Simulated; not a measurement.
A set of 12 reactions (hydrogenolysis), with CCSD(T)/CBS values in kJ/mol:

```tsv
reaction	ΔE
`F[SiH]([AlH2])[AlH][Cl]` + H₂ → `F[SiH2][AlH2]` + `[AlH2][Cl]`	5.8
`[F][GeH2][SiH2][SiH3]` + H₂ → `[F][GeH2][SiH3]` + SiH₄	-10.7
`B[SiH](C)C` + H₂ → `B[SiH2]C` + CH₄	-28.3
`C[CH](C)[SnH2][CH](C)C` + H₂ → `C[CH](C)[SnH3]` + `CCC`	-40.0
`CO[Si](C)(N)O` + H₂ → `CO[SiH](N)O` + CH₄	-17.9
`[CH3][AlH][CH]=N` + H₂ → `N=[CH][AlH2]` + CH₄	-19.7
`BCO[SiH2][AlH2]` + H₂ → `CO[SiH2][AlH2]` + BH₃	-19.3
`C[Se]BCF` + H₂ → `B[Se]C` + `CF`	-28.8
`C[SiH](O)[GeH2][OH]` + H₂ → `O[SiH2][GeH2][OH]` + CH₄	-18.7
`C[SiH](Cl)[SnH3]` + H₂ → `Cl[SiH2][SnH3]` + CH₄	-17.5
`N#[C][SnH]([F])[F]` + H₂ → `N#[C][SnH2][F]` + H–F	26.5
`NC1(F)BO1` + H₂ → `FC1BO1` + NH₃	-49.6
```

Program: an electronic-structure code. Geometries: PBE0-D4/def2-TZVP. ΔE: electronic, gas phase. CBS: MP2 limit from def2 TZ/QZ plus the TZ coupled-cluster correction, frozen cores. This one scheme is used for every species. DFT in def2-TZVPP. B3LYP here is the variant with VWN-RPA as its local correlation; programs differ in this. Elements past krypton have def2 core potentials. For Ge, Se, Sn outer-core shells are correlated without core-valence functions, which leaves a few kJ/mol of doubt a bond. Scalar relativity is left out up to krypton. One conformer a species, not always the lowest. Close contacts that the SMILES don't draw, and that count in the energies: Cl···Al 2.51 Å in `F[SiH]([AlH2])[AlH][Cl]`.

Problem. Give the mean, mean absolute and largest difference (level minus CCSD(T)/CBS, kJ/mol) for: r2SCAN-D4, B3LYP-D4, ωB97X-V, B2PLYP, r2SCAN, PBE0, B3LYP, MP2/def2-TZVPP, SCS-MP2/def2-TZVPP, CCSD/def2-TZVPP, MP2/def2-QZVPP, HF/CBS(def2), MP2/CBS(def2), CCSD/CBS(def2). (Best estimate.)

Solution. The program gave:
```tsv
level	mean	mean absolute	largest
r2SCAN-D4	3.9	5.9	12.5
B3LYP-D4	-1.7	3.4	-11.9
ωB97X-V	-2.3	4.0	-14.8
B2PLYP	-7.3	7.6	-20.0
r2SCAN	2.1	5.3	-16.5
PBE0	-4.5	6.6	-25.9
B3LYP	-11.8	11.9	-32.8
MP2/def2-TZVPP	1.2	2.7	5.0
SCS-MP2/def2-TZVPP	-5.4	5.4	-15.1
CCSD/def2-TZVPP	-8.2	8.2	-14.7
MP2/def2-QZVPP	3.0	3.2	8.7
HF/CBS(def2)	-29.0	29.0	-60.7
MP2/CBS(def2)	4.3	4.3	11.3
CCSD/CBS(def2)	-5.2	5.2	-10.7
```

The largest T1 diagnostic in the set is 0.016, for `FC1BO1` (customary mark 0.02).

CCSD(T)/CBS is a level of theory with its own doubt, and the functionals carry their triple-zeta basis error, so these figures describe this set and don't rank the functionals.

Wall times of runs on species here (2 to 23 atoms): PBE0-D4/def2-TZVPP single point (33 runs), 0.05 to 9 s each on 2 to 6 threads, plus one NVIDIA H100 GPU for 3 of the runs; CCSD(T)/def2-QZVPP single point (10 runs), 0.15 to 18 s each on 2 to 4 threads, plus one NVIDIA H100 GPU for 2 of the runs; MP2/def2-QZVPP single point (23 runs), 5.5 to 39 s each on 2 to 6 threads, plus one NVIDIA H100 GPU for 3 of the runs; PBE0-D4/def2-TZVP vibrational analysis (26 runs), 0.15 s to 3.5 min each on 2 to 4 threads. They ran on various AMD EPYC, Arm Neoverse and Intel Xeon processors (where recorded). Some hosts and some GPUs were shared, and the program was a development build.
